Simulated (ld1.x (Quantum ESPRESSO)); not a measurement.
**Pt PAW: all-electron and pseudo phase curves**

Pt, PAW, made with ld1.x (Quantum ESPRESSO) 7.5 (LDA (PZ), scalar-relativistic). Core [Kr] 4d10, reference 4f14 5s2 5p6 5d9 6s0 6p0 (charge +1). Waves: 5s (bound): rcut 1.60, rcutus 1.80 bohr; 6s (bound, empty): rcut 1.60, rcutus 1.80 bohr; 5p (bound): rcut 1.45, rcutus 1.75 bohr; 6p (bound, empty): rcut 1.45, rcutus 1.75 bohr; 5d (bound): rcut 0.95, rcutus 1.22 bohr; 5d channel at 3.2 Ry: rcut 0.95, rcutus 1.22 bohr; 4f (bound): rcut 0.90, rcutus 1.05 bohr; 4f channel at -4.4 Ry: rcut 0.90, rcutus 1.05 bohr. Local part: all-electron potential smoothed inside 1.00 bohr (lloc = -2). Core correction: a·sin(br)/r model core inside 0.95 bohr. Augmentation charge: BG, radius 0.80 bohr.

The phase is arctan(r·u′/u) with u = r·R(r), unwrapped; energies in Ry, scanned from -10 to 5 Ry. A pole is an energy at which the radial function vanishes at the test radius. The pseudo phase is shifted by a multiple of π to meet the all-electron one at the reference energy, and phase errors are pseudo minus all-electron; the curves can meet again beyond the range given. Levels narrower than the energy grid can be missing from the lists of poles.

For each channel, where are the poles, and over which energies does the pseudopotential scatter like the atom?

| channel | radius (bohr) | reference energy (Ry) | poles, all-electron | poles, pseudo | unbroken range about the reference energy with phases within 0.05 rad | phase error 1 Ry above the reference energy (rad) |
| --- | --- | --- | --- | --- | --- | --- |
| s | 1.94 | -0.97 | -7.95 | -7.95 | below 2.3 | +0.002 |
| p | 1.94 | -0.50 | -4.28 | -4.28 | the whole range | -0.000 |
| d | 1.94 | -1.07 | 0.52 | 0.52 | the whole range | +0.000 |
| f | 1.94 | -5.79 | -5.76 | -5.76 | the whole range | +0.000 |

The ghost test of this file was not conclusive. Its overlap operator is not positive definite in a basis up to 400 Ry (lowest eigenvalue p -0.03), so the file is unfit for use: the generalised eigenproblem breaks down once the basis is large enough, and its test numbers describe a broken file.

Phases in the p channel:

```json
{"E (Ry)": "-10.00", "all-electron": "1.379", "pseudo": "1.378"}
{"E (Ry)": "-9.52", "all-electron": "1.371", "pseudo": "1.371"}
{"E (Ry)": "-9.04", "all-electron": "1.362", "pseudo": "1.361"}
{"E (Ry)": "-8.56", "all-electron": "1.351", "pseudo": "1.351"}
{"E (Ry)": "-8.08", "all-electron": "1.338", "pseudo": "1.337"}
{"E (Ry)": "-7.60", "all-electron": "1.321", "pseudo": "1.321"}
{"E (Ry)": "-7.12", "all-electron": "1.298", "pseudo": "1.298"}
{"E (Ry)": "-6.64", "all-electron": "1.264", "pseudo": "1.264"}
{"E (Ry)": "-6.16", "all-electron": "1.204", "pseudo": "1.204"}
{"E (Ry)": "-5.68", "all-electron": "1.064", "pseudo": "1.063"}
{"E (Ry)": "-5.20", "all-electron": "0.329", "pseudo": "0.328"}
{"E (Ry)": "-4.72", "all-electron": "-1.320", "pseudo": "-1.320"}
{"E (Ry)": "-4.24", "all-electron": "-1.583", "pseudo": "-1.583"}
{"E (Ry)": "-3.76", "all-electron": "-1.672", "pseudo": "-1.672"}
{"E (Ry)": "-3.28", "all-electron": "-1.722", "pseudo": "-1.722"}
{"E (Ry)": "-2.80", "all-electron": "-1.760", "pseudo": "-1.760"}
{"E (Ry)": "-2.32", "all-electron": "-1.793", "pseudo": "-1.793"}
{"E (Ry)": "-1.84", "all-electron": "-1.826", "pseudo": "-1.826"}
{"E (Ry)": "-1.36", "all-electron": "-1.862", "pseudo": "-1.863"}
{"E (Ry)": "-0.88", "all-electron": "-1.905", "pseudo": "-1.905"}
{"E (Ry)": "-0.40", "all-electron": "-1.957", "pseudo": "-1.957"}
{"E (Ry)": "0.08", "all-electron": "-2.027", "pseudo": "-2.027"}
{"E (Ry)": "0.56", "all-electron": "-2.125", "pseudo": "-2.125"}
{"E (Ry)": "1.04", "all-electron": "-2.274", "pseudo": "-2.275"}
{"E (Ry)": "1.52", "all-electron": "-2.515", "pseudo": "-2.517"}
{"E (Ry)": "2.00", "all-electron": "-2.907", "pseudo": "-2.913"}
{"E (Ry)": "2.48", "all-electron": "-3.419", "pseudo": "-3.428"}
{"E (Ry)": "2.96", "all-electron": "-3.850", "pseudo": "-3.859"}
{"E (Ry)": "3.44", "all-electron": "-4.122", "pseudo": "-4.129"}
{"E (Ry)": "3.92", "all-electron": "-4.288", "pseudo": "-4.293"}
{"E (Ry)": "4.40", "all-electron": "-4.394", "pseudo": "-4.399"}
{"E (Ry)": "4.88", "all-electron": "-4.468", "pseudo": "-4.472"}
```

Cost: the calculation behind this took 1.4 s of wall time on one thread (processor not recorded).
